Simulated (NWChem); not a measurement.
System: AlH4OCl; SMILES of its parts O.[AlH2][Cl]

The following NWChem deck was run.

```
start job
memory heap 200 mb stack 900 mb global 1100 mb
geometry units angstroms noautoz
  Al     0.833187    -0.500074    -0.064504
  H      1.613256    -0.595866    -1.439226
  H      1.444782    -0.998639     1.318934
  Cl    -0.573260     1.142876     0.083372
  O     -0.687958    -1.806968    -0.222176
  H     -1.476136    -1.236140    -0.197940
  H     -0.769432    -2.434329     0.509602
end
basis spherical
  * library 6-31g*
end
dft
  xc xpbe96 cpbe96
  iterations 150
end
tddft
  nroots 6
  notriplet
end
task tddft energy
```

All runs use the structure optimised with PBE0/def2-SVP.

Vertical excitations in the gas phase.

Q: What results follow from this input? (PBE/6-31G* (spherical d), full TDDFT.) Quantities: lowest excitation, singlet (eV); oscillator strength of that lowest state; lowest state with f > 0.02, singlet (eV); orbital gap (eV).

A: 
```yaml
lowest excitation, singlet (eV): 5.41
oscillator_strength_of_that_lowest_state: 0.000
lowest state with f > 0.02, singlet (eV): 6.48
orbital gap (eV): 5.35
```
